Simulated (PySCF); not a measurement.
Al2(mu-OMe)2(OH)4 (C2H10Al2O6), SMILES [Al]([O]C)([OH])[OH].[O]([Al]([OH])[OH])C (of the two monomers; the molecule is their bridged dimer), neutral, multiplicity 1. Atoms are numbered in the order given.

```xyz
20

Al    -0.0028    -0.0070     1.4026
Al     0.0028     0.0070    -1.4026
O     -0.5135     1.0880     0.0075
C     -0.6037     2.5096     0.0223
H     -0.0875     2.8998     0.9123
H     -1.6594     2.8223     0.0392
H     -0.1190     2.9160    -0.8788
O      1.2643     0.8028     2.2233
H      1.3738     0.7329     3.1753
O     -1.1902    -0.7711     2.3717
H     -1.9876    -1.1944     2.0446
O      0.5135    -1.0880    -0.0075
C      0.6037    -2.5096    -0.0223
H      0.0875    -2.8998    -0.9123
H      0.1190    -2.9160     0.8788
H      1.6594    -2.8223    -0.0392
O      1.1902     0.7711    -2.3717
H      1.9876     1.1944    -2.0446
O     -1.2643    -0.8028    -2.2233
H     -1.3738    -0.7329    -3.1753
```

The structure is a stationary point at B3LYP-D3(BJ)/def2-SVP. The isomer is the one that the SMILES or the coordinates give; other isomers of the formula were not compared. One conformer was computed; it need not be the lowest.

These are B3LYP/pcSseg-1 (PySCF) values and carry that method's errors.

GIAO shieldings, no solvent; atoms listed in one row are averaged. δ = σ(ref) − σ: ¹⁷O against H2O (σ = 333.8 ppm); ¹³C against TMS (σ = 181.3 ppm); ¹H against TMS (σ = 31.68 ppm), references at their B3LYP-D3(BJ)/def2-TZVP geometries, non-relativistic.

Computed chemical shifts:
```
nucleus                      atoms  count  δ (ppm)
-------  -------------------------  -----  -------
¹⁷O                        O3, O12      2     21.2
¹⁷O                       O10, O17      2      3.4
¹⁷O                        O19, O8      2      1.7
¹³C                        C4, C13      2     56.2
¹H       H5, H6, H7, H14, H15, H16      6     3.99
¹H               H9, H11, H18, H20      4     0.93
```
